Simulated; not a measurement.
`C#C[SiH2][PH][AlH2]` + `C[SeH]` → `C[Se][AlH2]` + `C#C[SiH2]P` at 700 K and 1 bar (cleavage of the Al–P bond).

Gas-phase electronic energies from the program, PBE0-D4/def2-TZVP geometries. CCSD(T)/CBS is the MP2 limit (def2-TZVPP, def2-QZVPP) plus CCSD(T) − MP2 in def2-TZVPP, frozen cores. For Se outer-core shells are correlated without core-valence functions, which leaves a few kJ/mol of doubt a bond. Scalar relativity is left out up to krypton. Each species was taken in one conformer, which may not be the lowest.

```csv
species,CCSD(T)/CBS energy (Eh),H − E (kJ/mol),S (J/(mol·K))
`C#C[SiH2][PH][AlH2]`,-951.70415,251.7,506.8
`C[SeH]`,-2441.15625,157.6,325.3
`C[Se][AlH2]`,-2683.80327,197.2,415.0
`C#C[SiH2]P`,-709.06864,213.4,439.4
```

H − E and S are ideal-gas, rigid-rotor, harmonic terms from PBE0-D4/def2-TZVP, for one conformer and one mirror image of each species. 1 Eh = 2625.50 kJ/mol, R = 8.31446 J/(mol·K).

Task: By hand: ΔE, ΔH, ΔS and ΔG.

Result: ΔE = (-2683.80327) + (-709.06864) − (-951.70415) − (-2441.15625) = -0.01151 Eh = -30.2 kJ/mol. Δ(H − E) = 197.2 + 213.4 − 251.7 − 157.6 = 1.3, so ΔH = -28.9 kJ/mol. ΔS = 415.0 + 439.4 − 506.8 − 325.3 = 22.3 J/(mol·K). ΔG = -28.9 − 700 × (22.3)/1000 = -44.5 kJ/mol.

Task: By hand: the equilibrium constant, and the temperature at which ΔG would vanish if ΔH and ΔS stayed fixed.

Result: log₁₀ K = −ΔG/(RT ln 10) = 3.3. ΔH and −TΔS have one sign here, so there is no such temperature.

TΔS isn't small against ΔH here. A doubt of 5 kJ/mol in ΔE shifts log₁₀ K by 0.4 here. Other conformers and mirror images would add mixing entropy, several J/(mol·K) or more a flexible species. Modes under 60 cm⁻¹, often nearly free rotors, make the harmonic entropy too high. These are equilibria of isolated gas molecules and say nothing of rates. Largest T1 diagnostic: 0.014 (customary marks: 0.02 for closed shells, 0.045 for open ones).

Wall times of runs on species here (6 to 11 atoms): PBE0-D4/def2-TZVPP single point (4 runs), 1.5 to 4.2 s each; PBE0-D4/def2-TZVP relaxation (4 runs), 9.5 to 51 s each; MP2/def2-QZVPP single point (3 runs), 9.5 to 26 s each; PBE0-D4/def2-TZVP vibrational analysis (4 runs), 43 s to 3 min each. They ran on 2 to 4 threads of Arm Neoverse V1 (where recorded). Some hosts were shared with other jobs. The program was a development build.
